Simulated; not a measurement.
Results of a calculation; reference values are marked as such.
Cf, configuration [Rn] 5f10 7s2. Level of theory: scalar-relativistic Kohn-Sham, PBE, spin-unpolarised, spherical densities, point nucleus; hard spherical wall at 1.5 bohr (a radial shooting solver on a logarithmic mesh with Libxc functionals).

Normalised radial functions P(r) = r R(r), r in bohr:

```
   r/bohr * 6s, o 7s (the largest magnitude, 1.38, reaches the edge; | marks zero, & curves that meet)
 0.001093                             |  &
 0.001412                             |  *o
  0.00181                             |  *o
 0.002338                             |   *o
  0.00302                             |   *o
  0.00387                             |   *o
 0.004999                             |   *o
 0.006457                             |   *o
 0.008341                             |  *o
  0.01069                             | &
  0.01381                             &
  0.01784                          o* |
  0.02286                       o*    |
  0.02952                     o *     |
  0.03814                      o*     |
  0.04887                         o*  |
  0.06313                             | *o
  0.08155                             |      *  o
   0.1045                             |        * o
    0.135                             |  &
   0.1744                    o *      |
   0.2235              o  *           |
   0.2887                       *o    |
   0.3729                             |        *    o
   0.4778                             |                 *o
   0.6172                        o    |        *
   0.7973    o           *            |
    1.022  *                          |o
     1.32             *               |                       o
```

6s: eigenvalue 132.64 eV, 5 radial nodes at r = 0.0136, 0.0570, 0.147, 0.322, 0.689 bohr, <r> = 0.947 bohr, 90 % of the charge inside 1.26 bohr. 7s: eigenvalue 542.72 eV, 6 radial nodes at r = 0.0136, 0.0567, 0.145, 0.308, 0.594, 1.02 bohr, <r> = 0.903 bohr, 90 % of the charge inside 1.33 bohr.

Cost: the calculation behind this took 0.18 s (wall time) on one thread (processor not recorded).
